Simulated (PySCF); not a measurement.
**Si2GeH8O**

Si2GeH8O is a small molecule, neutral, singlet. The structure, one conformer, was relaxed in the gas phase by PBE0-D3(BJ)/def2-SVP. No frequency run checks that it is a minimum.

SMILES: [SiH3]O[SiH2][GeH3]

Coordinates in Å:
```
Si1    -0.862   -0.380   -1.020
O2      0.737   -0.811   -0.873
Si3     2.160   -0.486   -0.087
Ge4    -1.625    0.788    0.917
H5     -1.038    0.489   -2.224
H6     -1.670   -1.621   -1.209
H7      1.873    0.159    1.233
H8      2.891   -1.765    0.133
H9      3.000    0.436   -0.905
H10    -3.105    1.175    0.726
H11    -1.509   -0.089    2.178
H12    -0.814    2.077    1.150
```

Shieldings: GIAO PBE0/pcSseg-2. Shifts are against computed references at the same level: H TMS (σ 31.24 ppm), Si TMS (σ 341.3 ppm). Core levels by delta-SCF with SCAN, pcX-2 on the ionised atom and pcseg-1 elsewhere, spin-free X2C (2p3/2 is the spin-free 2p value less a third of a first-order spin-orbit splitting); from the vacuum level, for chosen atoms.

Q: Give the NMR and core-level values of the distinct atoms.

A: 
```json
{"atoms": "Si1", "bonded to": "1 Ge + 1 O + 2 H", "σ (ppm)": "360.8", "δ (ppm)": "-19.5", "core level (eV)": "2p3/2 107.30"}
{"atoms": "O2", "bonded to": "2 Si", "σ (ppm)": "320.3", "δ (ppm)": "-", "core level (eV)": "1s 537.86"}
{"atoms": "Si3", "bonded to": "1 O + 3 H", "σ (ppm)": "380.4", "δ (ppm)": "-39.1", "core level (eV)": "2p3/2 107.64"}
{"atoms": "Ge4", "bonded to": "1 Si + 3 H", "σ (ppm)": "1687.8", "δ (ppm)": "-", "core level (eV)": "-"}
{"atoms": "H5", "bonded to": "1 Si", "σ (ppm)": "25.58", "δ (ppm)": "5.67", "core level (eV)": "-"}
{"atoms": "H6", "bonded to": "1 Si", "σ (ppm)": "25.62", "δ (ppm)": "5.63", "core level (eV)": "-"}
{"atoms": "H7 H8 H9", "bonded to": "1 Si", "σ (ppm)": "26.21", "δ (ppm)": "5.04", "core level (eV)": "-"}
{"atoms": "H10 H11 H12", "bonded to": "1 Ge", "σ (ppm)": "27.68", "δ (ppm)": "3.57", "core level (eV)": "-"}
```

Values are those of this one static structure, with the three H of a rotating XH3 group averaged; atoms that internal rotation interchanges would show their mean in an NMR spectrum.

Q: Which of Si1, Si3 holds its core electrons tightest, and by how much against the loosest?

A: Si3 (bonded to 1 O + 3 H), by 0.34 eV over Si1 (bonded to 1 Ge + 1 O + 2 H).

Q: By CAM-B3LYP/def2-SVPD (TDDFT singlets, Tamm-Dancoff triplets, ionisation by delta-SCF), where does absorption start, and what does vertical ionisation take?

A: The lowest singlet lies at 6.38 eV (f 0.011), the strongest of the first 6 at 7.67 eV (f 0.356), the lowest triplet at 5.81 eV; vertical ionisation takes 9.96 eV.

Shieldings and excitations lack spin-orbit coupling, which matters at and next to atoms heavier than Zn.

Time and hardware: 3 timed runs behind this (inputs of 12 atoms) took 20 to 79 s of wall time each, on one thread of Arm Neoverse V1. Of these: PBE0/pcSseg-2 NMR shielding, 60 s; TDDFT CAM-B3LYP/def2-SVPD, 79 s. The times give a sense of scale, and aren't a controlled comparison. The hosts were shared with other jobs.
